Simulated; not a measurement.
Consider the formal exchange of groups at a Ge–C bond: `C=[CH][Ge]([F])([F])[F]` + `F/C=C(/F)I` → `[F][Ge]([F])([F])[I]` + `C=C/C(F)=C\F`.

Isolated molecules relaxed with PBE0-D4/def2-TZVP; ΔE leaves out vibrations. CBS: MP2 limit from def2 TZ/QZ plus the TZ coupled-cluster correction, frozen cores. Double bonds are as drawn, so ΔE can hold a change between cis and trans. DFT in def2-TZVPP. HSE06 is defined as in plane-wave codes. def2 core potentials past Kr. For Ge, I outer-core shells are correlated without core-valence functions, which leaves a few kJ/mol of doubt a bond. Scalar relativity is left out up to krypton. Each species was taken in one conformer, which may not be the lowest.

CCSD(T)/CBS gives -1.22 eV.

(1) Another level gave -1.36 eV. Which?
A. ωB97M-V/def2-TZVPP
B. PBE/def2-TZVPP
C. HSE06/def2-TZVPP
D. SCS-MP2/def2-TZVPP

Largest T1 diagnostic among the species: 0.013.

Answers

(1) C. HSE06 -1.36, PBE -1.32, ωB97M-V -1.26, SCS-MP2/def2-TZVPP -1.21 eV.

From BLYP to BHLYP (50 % exact exchange), in def2-TZVPP and without D4, ΔE moves by −0.10 eV. At CCSD(T), def2-SVP lies −0.18 eV from the extrapolated value and def2-TZVPP +0.01 eV. In def2-TZVPP, CCSD(T) changes the Hartree–Fock value by +0.21 eV (the triples alone add +0.02 eV) and MP2 changes it by +0.18 eV.

CCSD(T)/CBS has its own doubt, a few kJ/mol and more with outer-core shells, so smaller differences from it don't rank the levels.

Wall-clock times of runs on species here (5 to 10 atoms): PBE0-D4/def2-TZVPP single point (4 runs), 1.4 to 2.2 s each; CCSD(T)/def2-SVP single point (4 runs), 3.9 to 8 s each; PBE0-D4/def2-TZVP relaxation (4 runs), 12 to 22 s each; CCSD(T)/def2-TZVPP single point (4 runs), 44 s to 3 min each. They ran on 2 to 4 threads of various Arm Neoverse and Intel Xeon processors. The hosts were shared, so the times are rough. The program was a development build.
